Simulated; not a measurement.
Program: an electronic-structure code. Geometries: PBE0-D4/def2-TZVP. ΔE: electronic, gas phase. CCSD(T)/CBS is the MP2 limit (def2-TZVPP, def2-QZVPP) plus CCSD(T) − MP2 in def2-TZVPP, frozen cores. DFT in def2-TZVPP. B3LYP here is the variant with VWN-RPA as its local correlation; programs differ in this. For Br outer-core shells are correlated without core-valence functions, which leaves a few kJ/mol of doubt a bond. Scalar relativity is left out up to krypton. Each species was taken in one conformer, which may not be the lowest. Close contacts that the SMILES don't draw, and that count in the energies: F···B 1.84 Å in `B[SiH2][SiH2]CF`.

Reaction (formal exchange of groups at the Si–C bond): `C[SiH2]CF` + `B[SiH2]Br` → `B[SiH2][SiH2]CF` + `CBr`

CCSD(T)/CBS gives +31.8 kcal/mol.

Another level gave +32.2 kcal/mol. Which?
A. B2PLYP/def2-TZVPP
B. r2SCAN-D4/def2-TZVPP
C. B3LYP-D4/def2-TZVPP
D. PBE-D4/def2-TZVPP

A. B2PLYP 32.2, r2SCAN-D4 29.1, B3LYP-D4 30.5, PBE-D4 25.1 kcal/mol.

Largest T1 diagnostic among the species: 0.014.

The D4 term adds −1.8 kcal/mol with B3LYP and −1.0 kcal/mol with PBE0; it sums over pairs of atoms, weighted by their polarisabilities, and B3LYP, whose exchange is more repulsive, gets the larger term. From PBE to PBE0 (25 % exact exchange), in def2-TZVPP and without D4, ΔE moves by +3.3 kcal/mol.

CCSD(T)/CBS has its own doubt, a few kJ/mol and more with outer-core shells, so smaller differences from it don't rank the levels.

Wall times of runs on species here (5 to 13 atoms): PBE-D4/def2-TZVPP single point (4 runs), 1.7 to 3.5 s each; B3LYP-D4/def2-TZVPP single point (4 runs), 2.2 to 6.5 s each; PBE0-D4/def2-TZVP relaxation (4 runs), 9 to 41 s each; CCSD(T)/def2-TZVPP single point (4 runs), 6 s to 8.8 min each. They ran on 2 to 4 threads of Arm Neoverse V1 or Arm Neoverse V2 (where recorded). Some hosts were shared, so the times are rough. The program was a development build.
